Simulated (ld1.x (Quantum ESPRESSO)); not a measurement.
Building the TM potential for radium (LDA (PZ), scalar-relativistic).

```json
{
  "Element": "radium (Ra)",
  "Generator": "ld1.x (Quantum ESPRESSO) 7.5",
  "Type": "norm-conserving Troullier–Martins (Kleinman–Bylander form)",
  "Functional": "LDA (PZ)",
  "Relativity": "scalar-relativistic",
  "Frozen core": "[Xe] 4f14 5d10 6s2",
  "Valence charge": "8",
  "Reference configuration": "6p6 6d0 7s0 7p0 (charge +2)",
  "Partial waves": "7s (bound, empty): rc 3.20 bohr; 6p (bound): rc 2.65 bohr; 6d (bound, empty): rc 3.25 bohr",
  "Local potential": "the d channel",
  "Core correction": "Bessel-smoothed model core inside 1.80 bohr"
}
```

What the tests gave:

| Quantity | Value |
| --- | --- |
| Cutoffs needed | 15 Ry and 30 Ry (the cutoffs (Ry, on a coarse ladder) from which the occupation-weighted sum of valence levels, in a spherical-Bessel basis at the reference potential, stays within 10 and 1 mRy of its value at 400 Ry) |
| Ghost test | ghost state, extra bound levels that the all-electron valence spectrum of the same l lacks: s at -14.2 eV; a true bound ghost makes a file unfit for plane-wave use (spherical-Bessel basis up to 400 Ry, 20 bohr box) |
| Configuration tests | 6 of 9 tests not solved or not reliable; not counted: 6p6 6d0 7s1 7p0 (spin-polarised) (solver errors, printed error -370 eV); 6p6 6d0 7s1.5 7p0 (spin-polarised) (solver errors, printed error -282 eV); 6p6 6d0 7s2 7p0 (solver errors, printed error -7.1 eV); 3 more |

Generation and tests took about 6.8 s on one core of a shared server CPU.
